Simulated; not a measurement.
Mt1.25+, 107.75 electrons, occupied as [Rn] 5f14 6d(up 3.5, down 3.5) 7s(up 0.75, down 0) (fractional occupations, a model configuration). Method: scalar-relativistic Kohn-Sham, PBEsol, spin-polarised, spherical densities, point nucleus; computed with a radial shooting solver on a logarithmic mesh with Libxc functionals.

Radial electron density D(r) = 4 pi r^2 rho(r):

| r (bohr) | D(r) (e/bohr) | spin D(r) |
|---|---|---|
| 0.0008541 | 51.16 | 0.00155 |
| 0.001167 | 69.43 | 0.00204 |
| 0.001594 | 91.77 | 0.00258 |
| 0.002178 | 117.0 | 0.00307 |
| 0.002951 | 141.6 | 0.00333 |
| 0.004032 | 161.5 | 0.00314 |
| 0.005509 | 170.0 | 0.00228 |
| 0.007526 | 163.4 | 0.000896 |
| 0.0102 | 148.5 | -0.000153 |
| 0.01393 | 143.5 | 0.000562 |
| 0.01904 | 168.6 | 0.00366 |
| 0.0258 | 211.4 | 0.00596 |
| 0.03524 | 224.4 | 0.00259 |
| 0.04815 | 190.4 | -0.00201 |
| 0.06578 | 185.8 | 0.00479 |
| 0.08915 | 223.2 | 0.00844 |
| 0.1218 | 190.5 | -0.000823 |
| 0.1664 | 151.4 | 0.0148 |
| 0.2273 | 173.2 | 0.00271 |
| 0.3081 | 113.6 | 0.0151 |
| 0.4209 | 67.91 | 0.0277 |
| 0.575 | 67.35 | -0.00651 |
| 0.7855 | 41.71 | 0.100 |
| 1.065 | 23.08 | -0.0173 |
| 1.454 | 12.19 | 0.0692 |
| 1.987 | 5.352 | 0.405 |
| 2.693 | 1.938 | 0.361 |
| 3.679 | 0.4197 | 0.113 |
| 5.026 | 0.04097 | 0.0125 |
| 6.866 | 0.001287 | 0.000390 |

D(r) has 5 maxima, at r = 0.00560, 0.0325, 0.0943, 0.222, 0.514 bohr, and minima at 0.0129, 0.0579, 0.161, 0.428 bohr, inside which lie 1.79, 10.59, 30.29, 62.82 electrons.

The run behind this took 0.7 s on one thread (processor not recorded).
